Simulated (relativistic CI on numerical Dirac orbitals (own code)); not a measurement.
**Slater and spin-orbit integrals, Mc58+**

These numbers are calculated, not measured: Dirac-Coulomb-Breit CI, KLI orbitals optimised for each configuration, model QED, unscaled Slater integrals (own radial code, finite nucleus).

Slater integrals F^k, G^k are unscaled and averaged over j, outside the closed core [Ar] 3d10; ζ comes from projecting the Hamiltonian with its Breit term on Σ l·s of the shell.

- 4s2.4p6.4d10.4f11: F^2(4f,4f) = 468490, F^4(4f,4f) = 307120, F^6(4f,4f) = 225180, ζ(4f) = 105040 cm⁻¹; <r>(4f) = 0.2268, <r^2>(4f) = 0.05847 (bohr units).
- 4s2.4p6.4d9.4f12: ζ(4d) = 488320, F^2(4f,4f) = 467940, F^4(4f,4f) = 306740, F^6(4f,4f) = 224890, F^2(4d,4f) = 410650, F^4(4d,4f) = 266100, G^1(4d,4f) = 411150, G^3(4d,4f) = 285770, G^5(4d,4f) = 210610, ζ(4f) = 104520 cm⁻¹; <r>(4d) = 0.2442, <r^2>(4d) = 0.06846, <r>(4f) = 0.227, <r^2>(4f) = 0.05858 (bohr units).
- 4s2.4p6.4d8.4f13: F^2(4d,4d) = 406720, F^4(4d,4d) = 276080, ζ(4d) = 488050, F^2(4d,4f) = 410450, F^4(4d,4f) = 265990, G^1(4d,4f) = 411310, G^3(4d,4f) = 285780, G^5(4d,4f) = 210590, ζ(4f) = 104000 cm⁻¹; <r>(4d) = 0.2444, <r^2>(4d) = 0.06852, <r>(4f) = 0.2272, <r^2>(4f) = 0.0587 (bohr units).

Q: Give the Racah parameters of the d shell in 4s2.4p6.4d8.4f13.

A: B = F²/49 − 5F⁴/441 = 5170 cm⁻¹ and C = 35F⁴/441 = 21911 cm⁻¹.

Averages of the first 10 configurations, taken without configuration mixing, which lowers the lowest level and can move excited configurations by several eV; other configurations of the list can lie among them:

```
       Configuration  Parity  States  Average energy above the lowest level (eV)
   4s2.4p6.4d10.4f11     odd     364                                        71.3
    4s2.4p6.4d9.4f12    even     910                                       655.0
    4s2.4p6.4d8.4f13     odd     630                                      1243.2
4s2.4p6.4d10.4f10.5s    even    2002                                       604.1
4s2.4p6.4d10.4f9.5s2     odd    2002                                      1155.3
   4s2.4p5.4d10.4f12     odd     546                                      1452.7
4s2.4p6.4d10.4f10.5p     odd    6006                                       965.9
4s2.4p6.4d9.4f10.5s2    even   10010                                      1729.3
   4s2.4p4.4d10.4f13     odd     210                                      2835.7
    4s.4p6.4d10.4f12    even     182                                      2334.3
```

Cost: the calculation behind this took 2.9 s of wall time on one thread (processor not recorded).
